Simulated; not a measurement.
`COBBr`, charge 0, multiplicity 1.

(1) Give a relaxed structure at PBE0-D4/def2-TZVP. (An estimate is asked.)

Results:

(1) The calculation gave: 
Z-matrix (Å, degrees):
```
C
O 1 1.417
H 1 1.091 2 108.6
H 1 1.093 2 111.4 3 120.8
H 1 1.091 2 108.5 3 -118.4
B 2 1.331 1 121.9 3 -120.3
Br 6 1.919 2 118.2 1 180.0
H 6 1.195 2 123.2 1 -0.0
```
Point group Cs.

Wall-clock times of runs on this molecule (8 atoms): PBE0-D4/def2-TZVP relaxation, 11 s; PBE0-D4/def2-TZVP vibrational analysis, 51 s. They ran on 2 threads (processor not recorded). The program was a development build.
